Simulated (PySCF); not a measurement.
C₇H₁₅, charge +1, singlet, geometry from GFN2-xTB (a state made from the parent by changing its charge). Base run: PySCF with CCSD/STO-3G.

The PySCF input:
```python
from pyscf import gto, scf, cc

mol = gto.M(
    atom='''
C     3.474209    0.403589    0.073672
C     2.176338   -0.207391   -0.431003
C     1.073349   -0.142870    0.645131
C    -0.132206   -0.868273    0.377157
C    -1.449952   -0.417704    0.693344
C    -1.881565    0.236072   -0.687774
C    -3.305219    0.746197   -0.541357
H     3.885700   -0.169066    0.900778
H     3.323034    1.429202    0.400547
H     4.208222    0.412304   -0.727173
H     1.827867    0.348381   -1.303439
H     2.344375   -1.241541   -0.733475
H     1.489605   -0.691360    1.512766
H     0.894021    0.878642    0.993261
H    -0.038680   -1.789121   -0.193796
H    -1.490567    0.352939    1.461501
H    -2.158761   -1.220437    0.890888
H    -1.208321    1.059544   -0.922677
H    -1.829753   -0.507159   -1.482412
H    -3.384507    1.491218    0.245281
H    -3.591382    1.210642   -1.483760
H    -4.000571   -0.061908   -0.333311
''',
    basis='sto-3g',
    charge=1,
    spin=0,
    verbose=4,
)

mf = scf.RHF(mol)
mf.kernel()

mycc = cc.CCSD(mf)
mycc.kernel()
print('E(CCSD) = %.10f' % mycc.e_tot)
```

Each row names what was changed in the base input (with any setting that the change needs).

```csv
change,ΔE vs base (mEh),MP2 correlation (Eh),CC correlation without the perturbative part (Eh),basis functions,core-seconds (rough)
base,0.000,-0.36299,-0.47367,50,3
density fitting = JK and correlation,-0.810,-0.36289,-0.47361,50,3
frozen = 6,2.621,-0.36004,-0.47105,50,2
cc.conv_tol = 1e-5,0.000,-0.36299,-0.47367,50,3
cc.iterative_damping = 0.8,0.000,-0.36299,-0.47367,50,3
cc.diis_space = 10,0.000,-0.36299,-0.47367,50,2
frozen = 7,3.053,-0.35956,-0.47062,50,3
cart = on,0.000,-0.36299,-0.47367,50,3
cc.direct = True,0.000,-0.36299,-0.47367,50,20
cc.level_shift = 0.2,0.000,-0.36299,-0.47367,50,3
```
